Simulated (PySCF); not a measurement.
PySCF input:

```python
from pyscf import gto, scf, dft

mol = gto.M(
    atom='''
    B    -0.00000000   -0.00000000   -0.83561304
    N     0.00000000    0.00000000    0.39812868
    H     0.00000000    0.00000000    1.39116444
    ''',
    basis='def2-tzvpd',
    charge=0,
    spin=1,
    symmetry='C2v',
    verbose=4,
)

mf = dft.UKS(mol, xc='tpss').density_fit(auxbasis='def2-universal-jkfit')
mf.grids.level = 3
mf.conv_tol = 1e-9
mf.max_cycle = 100
mf.max_memory = 1500
mf.kernel()
if not mf.converged:
    mf = mf.newton()
    mf.kernel(mf.make_rdm1())
mf.analyze()
```

Problem. Which total energy does the run end on?

Solution. -80.16166 Eh (TPSS/def2-TZVPD).

It need not be the lowest isomer of its formula.
